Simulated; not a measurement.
`BC1=CC1` + `CN([SiH3])[SiH3]` → `BN(C)[SiH3]` + `[SiH3]C1=CC1`  (redistribution)

Isolated molecules relaxed with PBE0-D4/def2-TZVP; ΔE leaves out vibrations. CCSD(T)/CBS adds triple-zeta CCSD(T) − MP2 to the extrapolated MP2 energy (def2 sets, frozen cores). Functionals use def2-TZVPP. B3LYP here is the variant with VWN-RPA as its local correlation; programs differ in this. HSE06 is defined as in plane-wave codes.

| level | ΔE (kJ/mol) | difference from CCSD(T)/CBS |
| --- | --- | --- |
| LDA (SPW92) | -50.4 | 8.4 |
| BLYP-D4 | -65.1 | -6.3 |
| B3LYP-D4 | -66.4 | -7.6 |
| HSE06-D4 | -57.4 | 1.4 |
| ωB97M-V | -57.6 | 1.2 |
| PBE | -58.4 | 0.4 |
| BLYP | -71.3 | -12.5 |
| r2SCAN | -52.9 | 5.9 |
| B3LYP | -70.9 | -12.1 |
| HSE06 | -59.5 | -0.7 |
| HF/def2-SVP | -99.5 | -40.7 |
| MP2/def2-TZVPP | -53.2 | 5.6 |
| SCS-MP2/def2-TZVPP | -60.7 | -1.9 |
| CCSD/def2-TZVPP | -64.7 | -5.9 |
| HF/def2-QZVPP | -83.5 | -24.7 |
| HF/CBS(def2) | -83.3 | -24.5 |
| CCSD(T)/CBS | -58.8 | 0 |

Largest T1 diagnostic among the species: 0.012.

In def2-TZVPP, CCSD(T) changes the Hartree–Fock value by +24.6 kJ/mol (the triples alone add +4.5 kJ/mol) and MP2 changes it by +31.6 kJ/mol. Leaving LDA and LC-ωPBE aside and taking each functional with its dispersion term where it has one, the values, not all of them listed here, spread over 17.1 kJ/mol, from BHLYP-D4 to B97M-V. LDA lies +8.1 kJ/mol from PBE without D4. At CCSD(T), def2-SVP lies −22.5 kJ/mol from the extrapolated value and def2-TZVPP −1.4 kJ/mol.

CCSD(T)/CBS has its own doubt, a few kJ/mol and more with outer-core shells, so smaller differences from it don't rank the levels.

Wall times of runs on species here (9 to 13 atoms): LC-wPBE/def2-TZVPP single point (2 runs), 1.6 to 3.1 s each on 2 threads; CCSD(T)/def2-SVP single point (4 runs), 1.7 to 6 s each on 2 to 4 threads; wB97M-V/def2-TZVPP single point (4 runs), 4.9 to 21 s each on 2 to 4 threads; PBE0-D4/def2-TZVP vibrational analysis (4 runs), 60 s to 3.8 min each on 2 to 4 threads. They ran on various Arm Neoverse and Intel Xeon processors (where recorded). Some hosts were shared, so the times are rough. The program was a development build.
